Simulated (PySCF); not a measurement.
Two species compared at the same levels of theory.

First species: C4H12OSi2.
SMILES: `C([SiH3])[SiH2]CCC=O`

Second species: C₂H₁₁NSi₃.
InChI=1S/C2H11NSi3/c1-2-4-6(3)5-2/h2,6H,3-5H2,1H3/t2-,6+

Levels: B3LYP/def2-SVPD for dipole moment, HOMO energy, LUMO energy, HOMO–LUMO gap, static isotropic polarisability and electronic spatial extent ⟨r²⟩ about the centre of nuclear charge; TDDFT B3LYP/def2-SVPD for lowest singlet excitation; TDA B3LYP/def2-SVPD for lowest triplet excitation (Tamm–Dancoff); GFN2-xTB for rotational constant A and rotational constant C. Geometries: GFN2-xTB. Each species is one conformer at its optimised geometry, gas phase, non-relativistic unless stated; the electronic structure was computed with PySCF and density fitting.

Dipoles, sizes and rotational constants follow the conformer. The torsions of the flexible species, by atom-mapped SMILES:
- `[O:1]=[CH:2][CH2:3][CH2:4][SiH2:5][CH2:6][SiH3:7]`: O1–C2–C3–C4 21°, C2–C3–C4–Si5 -46°, C3–C4–Si5–C6 -41°, C4–Si5–C6–Si7 175°
- `[CH3:1][C@H:2]1[SiH2:3][Si@@H:4]([NH2:5])[SiH2:6]1`: H–N5–Si4–Si3 -87°, H–N5–Si4–Si3 51°

Values for the first species:

| Item | Value |
| --- | --- |
| Dipole moment | 3.72 D |
| HOMO energy | -7.50 eV |
| LUMO energy | -1.46 eV |
| HOMO–LUMO gap | 6.04 eV |
| Lowest singlet excitation | 4.31 eV |
| Lowest triplet excitation (Tamm–Dancoff) | 3.76 eV |
| Static isotropic polarisability | 105.2 au |
| Electronic spatial extent ⟨r²⟩ about the centre of nuclear charge | 1491 bohr² |
| Rotational constant A | 3.022 GHz |
| Rotational constant C | 0.831 GHz |

Estimate the same properties for the second species, and the change in each.

| property | first | second | second less first |
| --- | --- | --- | --- |
| dipole moment | 3.72 D | 0.95 D | -2.77 D |
| HOMO energy | -7.50 eV | -6.44 eV | +1.06 eV |
| LUMO energy | -1.46 eV | -1.19 eV | +0.27 eV |
| HOMO–LUMO gap | 6.04 eV | 5.25 eV | -0.79 eV |
| lowest singlet excitation | 4.31 eV | 4.25 eV | -0.06 eV |
| lowest triplet excitation (Tamm–Dancoff) | 3.76 eV | 3.83 eV | +0.07 eV |
| static isotropic polarisability | 105.2 au | 118.1 au | +12.9 au |
| electronic spatial extent ⟨r²⟩ about the centre of nuclear charge | 1491 bohr² | 1255 bohr² | -236 bohr² |
| rotational constant A | 3.022 GHz | 2.586 GHz | -0.436 GHz |
| rotational constant C | 0.831 GHz | 1.036 GHz | +0.205 GHz |

On the first: The 8 singlets span 4.31 to 7.17 eV, and their oscillator strengths add up to 0.03. The polarisability is 15.60 Å³ as a volume (1 au = 0.148185 Å³), or 1.46 au for each of the 72 electrons.

On the second: No computed singlet falls in the visible range (750 to 380 nm, 1.65 to 3.26 eV); S1 lies 0.99 eV above its blue end. In atomic units the dipole is 0.37 e·bohr (1 au = 2.5417 D).

Of two timed runs behind this (TDDFT B3LYP/def2-SVPD; inputs of 17 to 19 atoms), the shorter took 71 s of wall time and the longer 1.7 min, on one thread of Arm Neoverse N1. The hosts were shared with other jobs.
